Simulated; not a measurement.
Values are calculated unless marked as measured or tabulated.
All-electron atom: Db10+ in [Rn] 5f9. Code: a radial shooting solver on a logarithmic mesh with Libxc functionals. Model: scalar-relativistic Kohn-Sham, LDA (Slater exchange, Perdew-Wang correlation), spin-unpolarised, spherical densities, finite nucleus; Fermi nuclear charge, rms radius 5.96 fm (estimated from 0.836 A^(1/3) + 0.57 fm).

Normalised radial functions P(r) = r R(r), r in bohr:

| r | 5d |
|---|---|
| 0.002481 | 0.0006 |
| 0.003883 | 0.0020 |
| 0.006078 | 0.0062 |
| 0.009513 | 0.0191 |
| 0.01489 | 0.0554 |
| 0.0233 | 0.1465 |
| 0.03648 | 0.3302 |
| 0.05709 | 0.5629 |
| 0.08936 | 0.5384 |
| 0.1399 | -0.1433 |
| 0.2189 | -0.8482 |
| 0.3426 | -0.0298 |
| 0.5363 | 1.3550 |
| 0.8394 | 1.0698 |
| 1.314 | 0.2430 |
| 2.056 | 0.0129 |
| 3.218 | 0.0001 |
| 5.037 | 0.0000 |

5d: eigenvalue -353.90 eV, 2 radial nodes at r = 0.131, 0.346 bohr, <r> = 0.661 bohr, 90 % of the charge inside 0.952 bohr.

Timing: the calculation behind this took 0.17 s on one thread (processor not recorded).
